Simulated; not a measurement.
Reactions of CH₅AlBF, SMILES `C[B](F)[AlH2]`.

Calculated with an electronic-structure code (gas phase, PBE0-D4/def2-TZVP geometries, no zero-point term in ΔE). CCSD(T)/CBS is the MP2 limit (def2-TZVPP, def2-QZVPP) plus CCSD(T) − MP2 in def2-TZVPP, frozen cores. This one scheme is used for every species. Double bonds are as drawn, so ΔE can hold a change between cis and trans. Functionals use def2-TZVPP. For Ge, Se outer-core shells are correlated without core-valence functions, which leaves a few kJ/mol of doubt a bond. Scalar relativity is left out up to krypton. Each species was taken in one conformer, which may not be the lowest. Close contacts that the SMILES don't draw, and that count in the energies: S···Al 2.50 Å in `[AlH2][O]CS[SiH3]`.

```csv
reaction,r2SCAN-D4 (eV),ωB97M-V (eV),MP2/CBS(def2) (eV),CCSD(T)/CBS(def2) (eV)
`C[B](F)[AlH2]` + `CB(F)[SeH]` → `C[Se]B(C)F` + `F[BH][AlH2]`,0.70,0.68,0.61,0.63
`C[B](F)[AlH2]` + `C/C=C/S` → `C/C=C\[S][AlH2]` + `CBF`,-1.73,-1.72,-1.87,-1.69
`C[B](F)[AlH2]` + `N[Si]1(Cl)CO1` → `[AlH2][NH][Si]1(Cl)CO1` + `CBF`,-1.57,-1.59,-1.69,-1.59
`C[B](F)[AlH2]` + `[SiH3][GeH3]` → `[AlH2][SiH2][GeH3]` + `CBF`,-0.62,-0.55,-0.62,-0.60
`C[B](F)[AlH2]` + CH₃OH → `COB(C)F` + `[AlH3]`,-1.96,-1.99,-2.00,-1.93
`C[B](F)[AlH2]` + `NC#C[SiH3]` → `[AlH2][NH]C#C[SiH3]` + `CBF`,-1.61,-1.61,-1.74,-1.63
`C[B](F)[AlH2]` + `OCS[SiH3]` → `[AlH2][O]CS[SiH3]` + `CBF`,-2.21,-2.16,-2.28,-2.15
`C[B](F)[AlH2]` + `NC[SiH2]N` → `NC[SiH2][NH][AlH2]` + `CBF`,-1.56,-1.57,-1.68,-1.58
`C[B](F)[AlH2]` + `C=N` → `C=NC` + `F[BH][AlH2]`,0.76,0.76,0.74,0.74
`C[B](F)[AlH2]` + H₂Se → `CB(F)[SeH]` + `[AlH3]`,-1.19,-1.16,-1.28,-1.17
```

Largest T1 diagnostic: 0.014, for `F[BH][AlH2]`.

Wall-clock times of runs on species here (3 to 14 atoms): PBE0-D4/def2-TZVPP single point (23 runs), 0.35 to 6 s each; wB97M-V/def2-TZVPP single point (23 runs), 1.4 to 22 s each; PBE0-D4/def2-TZVP relaxation (23 runs), 1.1 s to 3.1 min each; PBE0-D4/def2-TZVP vibrational analysis (17 runs), 4.5 s to 5.4 min each. They ran on 2 to 4 threads of various AMD EPYC and Arm Neoverse processors (where recorded). Some hosts were shared, and the program was a development build.
